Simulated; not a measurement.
Results of a calculation; reference values are marked as such.
Valence configurations of the einsteinium ion Es2+ (all share [Rn]). Code: a radial shooting solver on a logarithmic mesh with Libxc functionals. Model: non-relativistic Kohn-Sham, PBE, spin-polarised, spherical densities, point nucleus; open shells are filled with parallel spins first (spin-orbit coupling, left out, can overturn this in heavy ions); relativity is left out, which matters for an element this heavy. Order these by energy: 5f7 7s0.5 7p3.5; 5f9 6d2; 5f9 7s2; 5f9 7p2; 5f8 7s0.5 7p2.5; 5f10 7s1; 5f10 6d1; 5f11; 5f10 7s0.5 7p0.5; 5f10 7p1.

Answer. From the lowest, in eV above it: 5f11 0.000; 5f10 6d1 12.281; 5f10 7s1 14.612; 5f10 7s0.5 7p0.5 16.409; 5f10 7p1 18.193; 5f9 6d2 27.463; 5f9 7s2 35.774; 5f9 7p2 42.868; 5f8 7s0.5 7p2.5 72.236; 5f7 7s0.5 7p3.5 112.00. NIST lists [Rn] 5f11 as the ground configuration; this level of theory agrees among the configurations tried. The energies are those of spherical high-spin densities, not of single terms. Relativity is left out, which favours d and f over s occupation in heavy atoms.

Time and hardware: 10 timed runs behind this took 0.28 to 0.3 s of wall time each (median 0.29 s), on one thread (processor not recorded).
